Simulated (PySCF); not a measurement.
Al2(mu-NH2)2(Br)4 (Al2Br4H4N2), SMILES [Br][Al]([NH2])[Br].[Br][Al]([NH2])[Br] (of the two monomers; the molecule is their bridged dimer), neutral, multiplicity 1. Atoms are numbered in the order given.

```xyz
12

Al     0.0000     0.0000     1.4036
Al     0.0000     0.0000    -1.4036
N      1.3520     0.0000     0.0000
H      1.9624     0.8218     0.0000
H      1.9624    -0.8218     0.0000
Br     0.0000    -1.9868     2.5044
Br     0.0000     1.9868     2.5044
N     -1.3520     0.0000     0.0000
H     -1.9624     0.8218     0.0000
H     -1.9624    -0.8218     0.0000
Br     0.0000    -1.9868    -2.5044
Br     0.0000     1.9868    -2.5044
```
Charge 0, spin multiplicity 1.

The structure is a stationary point at B3LYP-D3(BJ)/def2-SVP. The isomer is the one that the SMILES or the coordinates give; other isomers of the formula were not compared. The values are those of a single conformer.

Level of theory: C-PCM-B3LYP/def2-SVP in PySCF.

The values are the electrostatic part of the solvation free energy, E(continuum) − E(gas) at the gas-phase geometry, in a cavity of scaled van der Waals radii (PySCF's table); cavitation and dispersion terms are not included. A continuum can't describe solvent molecules that bind to the metal. In vacuum the orbital gap is 7.48 eV. The dipole moment in vacuum is 0.00 D.

Computed values in water (ε = 78.36), dimethylsulfoxide (ε = 46.83), dichloromethane (ε = 8.93):
```tsv
solvent	ε	ΔG(elec) (kcal/mol)	dipole (D)	gap (eV)
water	78.36	-13.5	0.00	7.86
dimethylsulfoxide	46.83	-13.4	0.00	7.86
dichloromethane	8.93	-12.0	0.00	7.82
```
